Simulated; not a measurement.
Program: an electronic-structure code. Geometries: PBE0-D4/def2-TZVP. ΔE: electronic, gas phase. CCSD(T)/CBS is the MP2 limit (def2-TZVPP, def2-QZVPP) plus CCSD(T) − MP2 in def2-TZVPP, frozen cores. This one scheme is used for every species. DFT in def2-TZVPP. B3LYP here is the variant with VWN-RPA as its local correlation; programs differ in this. For Ge outer-core shells are correlated without core-valence functions, which leaves a few kJ/mol of doubt a bond. Scalar relativity is left out up to krypton.

Consider the formal exchange of groups at a C–Ge bond: `[GeH3][CH]1BOB1` + CH₄ → `CC1BOB1` + GeH₄.

Is it downhill or uphill in electronic energy at CCSD(T)/CBS, and by how much? (Estimate.)

The calculation gave: Uphill: ΔE = +16.1 kcal/mol.

What do these levels give: LDA (SPW92), BLYP-D4, B3LYP-D4, r2SCAN0-D4, CAM-B3LYP-D4, B2PLYP, PBE-QIDH, B3LYP, r2SCANh, BHLYP, CAM-B3LYP, CCSD/def2-SVP? (An estimate is asked.)

The calculation gave: LDA (SPW92) 12.5, BLYP-D4 14.6, B3LYP-D4 14.6, r2SCAN0-D4 15.2, CAM-B3LYP-D4 13.7, B2PLYP 15.0, PBE-QIDH 15.6, B3LYP 13.5, r2SCANh 15.1, BHLYP 13.6, CAM-B3LYP 13.0, CCSD/def2-SVP 12.1 kcal/mol.

Largest T1 diagnostic among the species: 0.014.

The D4 term adds +1.1 kcal/mol with B3LYP and +0.6 kcal/mol with PBE0; it sums over pairs of atoms, weighted by their polarisabilities, and B3LYP, whose exchange is more repulsive, gets the larger term. At CCSD(T), def2-SVP lies −3.8 kcal/mol from the extrapolated value and def2-TZVPP −0.0 kcal/mol. In def2-TZVPP, CCSD(T) changes the Hartree–Fock value by +2.8 kcal/mol (the triples alone add +0.5 kcal/mol) and MP2 changes it by +4.4 kcal/mol.

Wall-clock times of runs on species here (5 to 11 atoms): BLYP-D4/def2-TZVPP single point (4 runs), 0.25 to 2.7 s each on 2 to 4 threads; B3LYP-D4/def2-TZVPP single point (4 runs), 0.4 to 6 s each on 2 to 4 threads; CCSD(T)/def2-QZVPP single point (2 runs), 4.8 to 33 s each on 2 threads; PBE0-D4/def2-TZVP vibrational analysis (4 runs), 1.7 s to 3 min each on 2 to 4 threads. They ran on Intel Xeon 6975P-C or Intel Xeon at 2.8 GHz (where recorded). Some hosts were shared, so the times are rough. The program was a development build.
